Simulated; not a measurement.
Program: an electronic-structure code. Geometries: PBE0-D4/def2-TZVP. ΔE: electronic, gas phase. CCSD(T)/CBS is the MP2 limit (def2-TZVPP, def2-QZVPP) plus CCSD(T) − MP2 in def2-TZVPP, frozen cores. For Se outer-core shells are correlated without core-valence functions, which leaves a few kJ/mol of doubt a bond. Scalar relativity is left out up to krypton.

Consider the substitution at a C–B bond: `CB1B[SiH2]1` + `[AlH2][SeH]` → `C[Se][AlH2]` + `B1B[SiH2]1`.

`CB1B[SiH2]1`:

```xyz
10

C     1.690   -0.053    0.360
B     0.216    0.106    0.730
B    -1.285    0.240    0.930
Si   -1.475   -0.052   -0.918
H     1.815   -0.215   -0.714
H     2.257    0.843    0.629
H     2.134   -0.907    0.880
H    -2.215    0.414    1.643
H    -0.369   -0.280   -1.884
H    -2.767   -0.096   -1.657
```

`[AlH2][SeH]`:

Z-matrix (Å, degrees):
```
Al
Se 1 2.314
H 1 1.579 2 116.3
H 1 1.580 2 119.2 3 180.0
H 2 1.469 1 92.2 3 179.9
```

`C[Se][AlH2]`:

Cartesian coordinates in Å:
```
C 0.974 1.027 0.297
Se 1.071 -0.806 -0.403
Al -1.169 -1.324 -0.391
H 1.408 1.696 -0.443
H 1.548 1.069 1.220
H -0.060 1.307 0.490
H -2.171 -0.208 0.120
H -1.601 -2.761 -0.890
```

`B1B[SiH2]1`:

```xyz
7

B    -0.907    0.920    0.192
B    -0.230    0.176    1.276
Si    0.426   -0.410   -0.551
H    -1.412    1.467   -0.723
H     0.360   -0.453    2.081
H     0.321   -0.251   -2.022
H     1.442   -1.448   -0.251
```

```json
{"species": "`CB1B[SiH2]1`", "CCSD(T)/CBS(def2) energy (Eh)": "-380.25191"}
{"species": "`[AlH2][SeH]`", "CCSD(T)/CBS(def2) energy (Eh)": "-2644.54675"}
{"species": "`C[Se][AlH2]`", "CCSD(T)/CBS(def2) energy (Eh)": "-2683.80327"}
{"species": "`B1B[SiH2]1`", "CCSD(T)/CBS(def2) energy (Eh)": "-340.97257"}
```

**Question.** Work out ΔE.

**Answer.** ΔE = (-2683.80327) + (-340.97257) − (-380.25191) − (-2644.54675) = 0.02282 Eh = +59.9 kJ/mol.

Largest T1 diagnostic among the species: 0.015.

Leaving LDA and LC-ωPBE aside and taking each functional with its dispersion term where it has one, the values, not all of them listed here, spread over 13.3 kJ/mol, from revPBE-D4 to B97M-V. LDA lies +5.4 kJ/mol from PBE without D4. At CCSD(T), def2-SVP lies +17.3 kJ/mol from the extrapolated value and def2-TZVPP +2.2 kJ/mol. From BLYP to BHLYP (50 % exact exchange), in def2-TZVPP and without D4, ΔE moves by +3.3 kJ/mol.

Wall-clock times of runs on species here (5 to 10 atoms): revPBE-D4/def2-TZVPP single point (4 runs), 1.1 to 2.2 s each; PBE-D4/def2-TZVPP single point (4 runs), 1.2 to 2.8 s each; LC-wPBE/def2-TZVPP single point (3 runs), 1.4 to 2.9 s each; MP2/def2-QZVPP single point (3 runs), 6.5 to 21 s each; PBE0-D4/def2-TZVP relaxation (4 runs), 7.5 to 24 s each; PBE0-D4/def2-TZVP vibrational analysis (4 runs), 34 s to 2 min each. They ran on 2 threads of Arm Neoverse V2 (where recorded). Some hosts were shared, and the program was a development build.
